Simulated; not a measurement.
**Worked example: Si(CH3)3F + C3H4F2 → Si(CH3)2F2 + C4H7F**

Species: Si(CH3)3F (trimethylsilyl fluoride), singlet; C3H4F2 `C/C(F)=C/F`, singlet; Si(CH3)2F2 (difluorodimethylsilane), singlet; C4H7F `C/C=C(/C)F`, singlet. The partners trade CH3 for F: Si–CH3 and C–F bonds give way to Si–F and C–CH3.

Shapes, held fixed at every level: PBE0-D4/def2-TZVP. Programs: an electronic-structure code. Electronic energies: no zero-point or thermal term.

At CCSD(T)/CBS estimate; 1 Eh = 2625.50 kJ/mol:

| species | energy (Eh) |
| --- | --- |
| Si(CH3)3F | -508.563861 |
| C3H4F2 | -316.108066 |
| Si(CH3)2F2 | -568.558307 |
| C4H7F | -256.198787 |

Problem. Work out ΔE of the reaction at this level.

Solution. 
1. Products less reactants: (-568.558307) + (-256.198787) − [(-508.563861) + (-316.108066)] = -0.085167 Eh = -223.6 kJ/mol.

Other levels give -222.8 (CCSD/def2-TZVPP) to -212.4 kJ/mol (wB97X-V/def2-TZVPP). No measured value is set beside it here. The CBS estimate extrapolates MP2 from def2-TZVPP and def2-QZVPP and adds CCSD(T) − MP2 in the triple-zeta set, cores frozen. The median of the other levels is -214.4 kJ/mol.

Cost: 27 of the runs behind this (inputs of 9 to 14 atoms) took 1.9 s to 4.2 min of wall time each (median 6 s), on 2 to 4 threads of various AMD EPYC, Arm Neoverse and Intel Xeon processors (where recorded). Some hosts were shared, so the times are rough. The program was a development build.
